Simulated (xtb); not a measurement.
xtb input:

```bash
xtb mol.xyz --gfn 1 --sp --chrg 1 --uhf 1
```
mol.xyz:
```
2

Al    -0.00000000    -0.00000000    -0.11592333
H      0.00000000     0.00000000     1.50700331
```

Problem. What final total energy does it print?

Solution. -1.25785 Eh (GFN1-xTB).
